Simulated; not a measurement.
`C[SiH](N)[GaH2]` + H₂S → `N[SiH](S)[GaH2]` + CH₄ at 400 K and 1 bar (ligand exchange at the Si–C bond).

Isolated molecules relaxed with PBE0-D4/def2-TZVP; ΔE leaves out vibrations. CBS: MP2 limit from def2 TZ/QZ plus the TZ coupled-cluster correction, frozen cores. This one scheme is used for every species. For Ga outer-core shells are correlated without core-valence functions, which leaves a few kJ/mol of doubt a bond. Scalar relativity is left out up to krypton. One conformer a species, not always the lowest. Close contacts that the SMILES don't draw, and that count in the energies: Ga···S 2.70 Å in `N[SiH](S)[GaH2]`.

```
          species  CCSD(T)/CBS energy (Eh)  H − E (kJ/mol)  S (J/(mol·K))
`C[SiH](N)[GaH2]`              -2310.60928           261.8          416.5
              H₂S               -398.97279            53.4          215.9
`N[SiH](S)[GaH2]`              -2669.15161           192.3          408.7
              CH₄                -40.46206           131.3          197.2
```

H − E and S are ideal-gas, rigid-rotor, harmonic terms from PBE0-D4/def2-TZVP, for one conformer and one mirror image of each species. 1 Eh = 2625.50 kJ/mol, R = 8.31446 J/(mol·K).

Problem. By hand: ΔE, ΔH, ΔS and ΔG.

Solution. ΔE = (-2669.15161) + (-40.46206) − (-2310.60928) − (-398.97279) = -0.03160 Eh = -83.0 kJ/mol. Δ(H − E) = 192.3 + 131.3 − 261.8 − 53.4 = 8.4, so ΔH = -74.6 kJ/mol. ΔS = 408.7 + 197.2 − 416.5 − 215.9 = -26.5 J/(mol·K). ΔG = -74.6 − 400 × (-26.5)/1000 = -64.0 kJ/mol.

Problem. By hand: the equilibrium constant, and the temperature at which ΔG would vanish if ΔH and ΔS stayed fixed.

Solution. log₁₀ K = −ΔG/(RT ln 10) = 8.4. ΔG = 0 at ΔH/ΔS = 2815 K, far beyond where these terms or the molecules hold.

ΔH outweighs TΔS. A doubt of 5 kJ/mol in ΔE shifts log₁₀ K by 0.7 here. Other conformers and mirror images would add mixing entropy, several J/(mol·K) or more a flexible species. These are equilibria of isolated gas molecules and say nothing of rates. Largest T1 diagnostic: 0.013 (customary marks: 0.02 for closed shells, 0.045 for open ones).

Wall-clock times of runs on species here (3 to 12 atoms): PBE0-D4/def2-TZVP relaxation (4 runs), 0.6 s to 2 min each on 2 to 4 threads, plus one NVIDIA H100 GPU for one of the runs; PBE0-D4/def2-TZVP vibrational analysis (4 runs), 1.7 s to 2.8 min each on 2 to 4 threads, plus one NVIDIA H100 GPU for one of the runs. They ran on AMD EPYC 7R13 or Arm Neoverse V1 (where recorded). Some hosts and some GPUs were shared with other jobs. The program was a development build.
